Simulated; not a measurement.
Trial structure: C2H12Si3 (intended: SMILES C[SiH2]C([SiH3])[SiH3]), positions of C1 and Si4 exchanged.

```xyz
17

C     -1.4622     1.7956    -0.1700
Si     1.2237     0.3944     0.1805
C     -0.5241     0.2066    -0.4580
Si     2.2453    -1.1026    -0.2709
Si    -1.3881    -1.1917     0.4319
H      2.2131    -1.2537    -1.3693
H      3.2948    -0.9418     0.0500
H      1.8389    -1.9997     0.2389
H      1.8345     1.5831    -0.4327
H      1.2061     0.5599     1.6416
H     -0.4975    -0.0091    -1.5457
H     -0.7915     2.8959    -0.8782
H     -2.8343     1.6540    -0.6795
H     -1.5021     2.0918     1.2701
H     -2.7761    -1.2900    -0.0434
H     -0.6967    -2.4591     0.1551
H     -1.3838    -0.9337     1.8797
```
Charge 0, spin multiplicity 1.

The numbers are results of PBE0/def2-TZVP, restricted, not measurements.

After 20 energy evaluations the energy has fallen by 1384.0 kJ/mol and it rearranges, SMILES C[C@H]([SiH3])[SiH2][SiH3]. Against the start: Newly counted as bonds: C1–C3 (1.87 → 1.54 Å), C1–H12 (1.47 → 1.09 Å), C1–H13 (1.47 → 1.09 Å), C1–H14 (1.47 → 1.09 Å). The end point (C1): minimum.

Final geometry:
```xyz
17

C     -1.4773     1.7165    -0.1091
Si     1.1080     0.6092     0.1903
C     -0.6805     0.4323    -0.3813
Si     2.4446    -1.2657    -0.2606
Si    -1.5232    -1.0740     0.3590
H      2.2883    -1.6884    -1.6802
H      3.8753    -0.9265    -0.0278
H      2.0864    -2.4156     0.6125
H      1.7177     1.7931    -0.4852
H      1.1337     0.8796     1.6572
H     -0.6342     0.2487    -1.4634
H     -1.0102     2.5877    -0.5773
H     -2.4995     1.6447    -0.4924
H     -1.5449     1.9220     0.9629
H     -2.9367    -1.1496    -0.1046
H     -0.8234    -2.3238    -0.0454
H     -1.5240    -0.9901     1.8453
```

Another start of this set ends 66.4 kJ/mol lower at this level (C[SiH2][Si@H](C)[SiH3]; C1). Bonds are judged by distance (1.2 times the sum of covalent radii, 1.32 for bridging hydrogen, 1.5 where pieces are held stiffly; atoms across a flat four-ring of two O, N, S or halogen bridges, and doubly bridged s-block atoms, are not joined).
